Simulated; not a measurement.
Species: BHSeCl, charge 0, doublet. BHSeCl (SMILES ClB[Se], doublet).
B3LYP-D3(BJ)/def2-TZVP minimum from the program:
```xyz
4

B     -0.0323     0.1041    -0.9417
Cl    -1.7535     0.4383    -1.0122
H      0.6028     0.0879    -1.9450
Se     0.8638    -0.2371     0.7018
```
Charge 0, spin multiplicity 2.

Total energies in def2-SVP, 17 correlated electrons, 20 frozen orbitals. UHF or UKS for unpaired electrons; spin-orbit terms are left out. Cores are frozen in correlated methods (noble-gas shells, and filled d and f shells in the p block). No relativity.

| method | program | energy (Eh) | minus CCSDT(Q) (mEh) |
|---|---|---|---|
| HF | unnamed code | -2884.19902 | 355.96 |
| MP2 | unnamed code | -2884.50835 | 46.63 |
| CCSD | unnamed code | -2884.54319 | 11.79 |
| CCSD(T) | unnamed code | -2884.55328 | 1.70 |
| CCSDT(Q) | unnamed code | -2884.55498 | 0.00 |

Rough core times of the program's runs on a shared machine: CCSD(T) 20 s, CCSDT(Q) 4 min.
